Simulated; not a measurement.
A set of 12 reactions (ligand exchange), with CCSD(T)/CBS values in kJ/mol:

```
                                                                     reaction      ΔE
                                    `FCOB[SiH2]S` + H–F → `FB[SiH2]S` + `OCF`     0.9
  `F[Si](F)(Cl)[GeH3]` + `N[SiH](F)F` → `F[SiH](F)[NH][GeH3]` + `F[SiH](F)Cl`    -2.1
                    `O[CH2][Ga]([OH])[F]` + HCl → `O[CH2][Ga]([F])[Cl]` + H₂O   -62.5
  `N=C(O)[NH][AlH2]` + `N[SiH2][SiH3]` → `[AlH2][NH][SiH2][SiH3]` + `N=C(N)O`     0.7
                       `[OH][GaH][SiH2]F` + HCl → `[OH][GaH][Cl]` + `F[SiH3]`  -120.8
`[SiH3]C=C([SiH3])[SiH3]` + `NB[SeH]` → `[SiH3]NB[SeH]` + `[SiH3]/C=C/[SiH3]`   -50.3
                        `B[CH2][AlH][OH]` + `OBF` → `BOBF` + `[CH3][AlH][OH]`   -73.5
                                  `O[Si]O[SiH3]` + H–F → `F[Si]O[SiH3]` + H₂O   -38.2
                                      `C=CB(C)BCl` + H–F → `CB(F)BCl` + `C=C`  -113.2
                                   `[SiH3][SiH2]I` + HCl → `Cl[SiH2]I` + SiH₄   -87.4
                           `CS[SiH2][SiH2]N` + NH₃ → `N[SiH2][SiH2]N` + CH₃SH    24.7
                            `C[O][AlH][O]C` + H₂Se → `C[O][AlH][SeH]` + CH₃OH     8.6
```

Isolated molecules relaxed with PBE0-D4/def2-TZVP; ΔE leaves out vibrations. CBS: MP2 limit from def2 TZ/QZ plus the TZ coupled-cluster correction, frozen cores. This one scheme is used for every species. Functionals use def2-TZVPP. B3LYP here is the variant with VWN-RPA as its local correlation; programs differ in this. Elements past krypton have def2 core potentials. For Ga, Ge, I, Se outer-core shells are correlated without core-valence functions, which leaves a few kJ/mol of doubt a bond. Scalar relativity is left out up to krypton. One conformer a species, not always the lowest.

**Question.** Give the mean, mean absolute and largest difference (level minus CCSD(T)/CBS, kJ/mol) for: r2SCAN-D4, B3LYP-D4, ωB97M-V, B2PLYP, PBE, r2SCAN, PBE0, HF/def2-TZVPP, MP2/def2-TZVPP, CCSD/def2-TZVPP, CCSD(T)/def2-TZVPP, MP2/def2-QZVPP, MP2/CBS(def2), CCSD/CBS(def2). (Best estimate.)

**Answer.** The program gave:
```csv
level,mean,mean absolute,largest
r2SCAN-D4,0.3,3.6,-9.8
B3LYP-D4,-0.4,3.9,9.4
ωB97M-V,-1.9,3.6,-9.7
B2PLYP,-3.5,5.4,-12.7
PBE,3.5,7.2,19.7
r2SCAN,-0.4,3.5,-11.3
PBE0,0.8,5.3,13.5
HF/def2-TZVPP,-15.4,16.8,-30.2
MP2/def2-TZVPP,-1.3,3.7,-10.8
CCSD/def2-TZVPP,-2.4,4.1,-8.5
CCSD(T)/def2-TZVPP,-0.6,2.7,-4.9
MP2/def2-QZVPP,-1.0,3.4,-9.7
MP2/CBS(def2),-0.7,3.6,-9.9
CCSD/CBS(def2),-1.9,2.2,-3.9
```

The largest T1 diagnostic in the set is 0.015, for `[OH][GaH][SiH2]F` (customary mark 0.02).

CCSD(T)/CBS is a level of theory with its own doubt, and the functionals carry their triple-zeta basis error, so these figures describe this set and don't rank the functionals.

Wall times of runs on species here (2 to 15 atoms): PBE0-D4/def2-TZVPP single point (43 runs), 0.15 to 10 s each on 2 to 4 threads, plus one NVIDIA H100 GPU for 3 of the runs; B97M-V/def2-TZVPP single point (33 runs), 0.45 to 20 s each on 2 to 4 threads; MP2/def2-QZVPP single point (28 runs), 3.8 to 48 s each on 2 to 4 threads, plus one NVIDIA H100 GPU for 3 of the runs; PBE0-D4/def2-TZVP vibrational analysis (32 runs), 0.8 s to 4.5 min each on 2 to 4 threads, plus one NVIDIA H100 GPU for one of the runs. They ran on various AMD EPYC, Arm Neoverse and Intel Xeon processors (where recorded). Some hosts and some GPUs were shared, so the times are rough. The program was a development build.
